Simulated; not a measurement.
Coherent X-ray form factor from a spherical all-electron density. Method: scalar-relativistic Kohn-Sham, PBE, spin-unpolarised, spherical densities, point nucleus; computed with a radial shooting solver on a logarithmic mesh with Libxc functionals.

sin(theta)/lambda (1/angstrom)  f0 (electrons)
0.05                                    99.277
0.1                                     97.190
0.15                                    93.969
0.2                                     89.931
0.25                                    85.422
0.3                                     80.752
0.4                                     71.808
0.5                                     64.101
0.6                                     57.755
0.8                                     48.190
1                                       41.333
1.25                                    34.990
1.5                                     30.000
2                                       22.152

The species is in the configuration that NIST lists as its ground one. Which atom or ion scatters so?

Answer. The dubnium ion Db5+, [Rn] 5f14. Extrapolating in s^2 from the first two rows gives f0(0) = 100.0, near the electron count 100; among species with that count, the fall with angle is slower the higher Z, and the table is that of Z = 105; from so few rows the species is fixed only to a neighbour or two.

Time and hardware: the run behind this needed 0.28 s of wall time on one thread (processor not recorded).
